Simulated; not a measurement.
Results of a calculation; reference values are marked as such.
Ir41+, 36 electrons, occupied as [Kr].

Code: a radial shooting solver on a logarithmic mesh with Libxc functionals. Model: Dirac Kohn-Sham, PBE, spin-unpolarised, spherical densities, finite nucleus; Fermi nuclear charge, rms radius 5.4032 fm.

Energy parts (hartree):
total: -16788.3067
kinetic: 19272.9911
electron-nucleus: -39423.1670
Hartree: 3635.2625
exchange-correlation: -273.3933

Orbitals (lengths in bohr, moments of r in powers of bohr):
orbital  occ.  eigenvalue (hartree)  <1/r>       <r^4>  small-component weight
1s1/2       2             -2862.404  92.13   4.816e-07                8.50e-02
2s1/2       2             -558.2726  22.57  0.00007057                1.94e-02
2p1/2       2             -537.9539  22.53  0.00004214                1.95e-02
2p3/2       4             -478.0923  18.60  0.00006356                1.74e-02
3s1/2       2             -181.8344  8.401    0.002441                6.61e-03
3p1/2       2             -172.8951  8.314    0.002121                6.55e-03
3p3/2       4             -159.3889  7.297    0.002830                5.99e-03
3d3/2       4             -144.7355  7.181    0.001849                5.85e-03
3d5/2       6             -141.7889  6.946    0.002015                5.69e-03
4s1/2       2             -83.78657  3.991     0.03681                2.82e-03
4p1/2       2             -79.92458  3.919     0.03656                2.75e-03
4p3/2       4             -75.63203  3.578     0.04519                2.58e-03

The highest occupied level is 4p3/2 at -2058.1 eV. The electron density at the nucleus is 1.824e+06 e/bohr^3. The density falls to 0.001 e/bohr^3 at r = 1.00 bohr. For comparison, the ionisation energy in NIST's Atomic Spectra Database is 2083 eV (theoretical). In exact Kohn-Sham theory the highest level is minus the ionisation energy, but local and semilocal functionals leave it too shallow, through self-interaction and a potential that decays too fast; potentials with the right tail come closer. Summed over all electrons, <r^2> = 2.072 bohr^2, which gives a Langevin (diamagnetic) susceptibility term of -1.64 x 10^-6 cm^3/mol.

Cost: the run behind this took 0.12 s of wall time on one thread (processor not recorded).
